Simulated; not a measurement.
C2H6SSi can be A, `C=C([SiH3])S`, or B, `C1[SiH2]CS1`.

Computed with an electronic-structure code on PBE0-D4/def2-TZVP structures; ΔE is electronic, products minus reactants. CCSD(T)/CBS adds triple-zeta CCSD(T) − MP2 to the extrapolated MP2 energy (def2 sets, frozen cores). Functionals use def2-TZVPP. B3LYP here is the variant with VWN-RPA as its local correlation; programs differ in this. Each species was taken in one conformer, which may not be the lowest. Close contacts that the SMILES don't draw, and that count in the energies: S···Si 2.59 Å in `C1[SiH2]CS1`.

(1) Which isomer does CCSD(T)/CBS put lower? Give the gap. (Estimate.)

(2) Give E(B) − E(A) in kcal/mol with r2SCAN-D4, B2PLYP, B3LYP-D4, MP2/def2-TZVPP, HF/def2-TZVPP, CCSD/def2-TZVPP, CCSD(T)/def2-TZVPP. (Best estimate.)

(3) Does the order hold for the free energy at 298.15 K (harmonic terms from PBE0-D4)? (Best estimate.)

Largest T1 diagnostic: 0.012.

Answers

(1) Computed: B, by 12.7 kcal/mol.

(2) The program gave: r2SCAN-D4 -12.9, B2PLYP -10.8, B3LYP-D4 -9.5, MP2/def2-TZVPP -13.9, HF/def2-TZVPP -8.4, CCSD/def2-TZVPP -11.8, CCSD(T)/def2-TZVPP -11.7. None reverses the order clearly.

(3) Computed: Yes: G(B) − G(A) = -8.1 kcal/mol, for one conformer each.

From r2SCAN to r2SCAN0 (25 % exact exchange), in def2-TZVPP and without D4, E(B) − E(A) moves by −2.2 kcal/mol. In def2-TZVPP, CCSD(T) changes the Hartree–Fock value by −3.2 kcal/mol (the triples alone add +0.2 kcal/mol) and MP2 changes it by −5.4 kcal/mol.

Wall-clock times of runs on species here (10 atoms): PBE0-D4/def2-TZVPP single point (2 runs), 1.6 to 4.2 s each; r2SCAN-D4/def2-TZVPP single point (2 runs), 2.5 to 7.5 s each; PBE0-D4/def2-TZVP relaxation (2 runs), 15 to 29 s each; PBE0-D4/def2-TZVP vibrational analysis (2 runs), 72 s to 2.9 min each. They ran on 2 threads of AMD EPYC 9R45 or Arm Neoverse V2. The hosts were shared, so the times are rough. The program was a development build.
